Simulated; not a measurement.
Fr14+, 73 electrons, occupied as [Xe] 4f14 5d5.

Method: scalar-relativistic Kohn-Sham, PBE, spin-polarised, spherical densities, finite nucleus; open shells are filled with parallel spins first (spin-orbit coupling, left out, can overturn this in heavy ions); Fermi nuclear charge, rms radius 5.6951 fm; computed with a radial shooting solver on a logarithmic mesh with Libxc functionals.

Energy parts (eV):
| part | energy |
|---|---|
| total | -658179.99 |
| kinetic | 757324.90 |
| electron-nucleus | -1634179.40 |
| Hartree | 230064.78 |
| exchange-correlation | -11390.27 |

Orbitals (lengths in bohr, moments of r in powers of bohr; r(max) is where P^2 peaks):
orbital,occ.,eigenvalue (eV),r(max),<r>
1s up,1,-101568.9,0.008955,0.01480
1s down,1,-101568.9,0.008955,0.01480
2s up,1,-18795.05,0.05253,0.06222
2s down,1,-18794.06,0.05253,0.06222
2p up,3,-15935.75,0.04426,0.05718
2p down,3,-15934.92,0.04426,0.05718
3s up,1,-4828.210,0.1483,0.1605
3s down,1,-4827.799,0.1483,0.1605
3p up,3,-4021.831,0.1497,0.1635
3p down,3,-4021.377,0.1497,0.1635
3d up,5,-3260.293,0.1221,0.1483
3d down,5,-3259.549,0.1221,0.1483
4s up,1,-1358.627,0.3314,0.3498
4s down,1,-1357.711,0.3315,0.3498
4p up,3,-1094.076,0.3515,0.3744
4p down,3,-1093.217,0.3516,0.3743
4d up,5,-807.1079,0.3555,0.3901
4d down,5,-806.0850,0.3556,0.3898
4f up,7,-495.5859,0.3132,0.3938
4f down,7,-494.3933,0.3132,0.3928
5s up,1,-464.1239,0.6976,0.7325
5s down,1,-458.8180,0.6945,0.7292
5p up,3,-382.0599,0.7684,0.8108
5p down,3,-375.9394,0.7648,0.8083
5d up,5,-287.9516,0.8629,0.9232
5d down,0,-281.4948,0.8598,0.9243
6s up,0,-222.2188,1.355,1.370
6s down,0,-218.3114,1.362,1.379
6p up,0,-191.7732,1.507,1.515
6p down,0,-188.3895,1.512,1.523

The highest occupied level is 5d up at -287.95 eV. The spin density at the nucleus is -76.46 e/bohr^3 (1s -1.54, 2s -14.96, 3s 0.59, 4s 14.81, 5s -75.36). Summed over all electrons, <r^2> = 16.44 bohr^2, which gives a Langevin (diamagnetic) susceptibility term of -13 x 10^-6 cm^3/mol. The density falls to 0.001 e/bohr^3 at r = 2.06 bohr. Spin moment in Bohr magnetons: 5.

Run time: the calculation behind this took 0.3 s of wall time on one thread (processor not recorded).
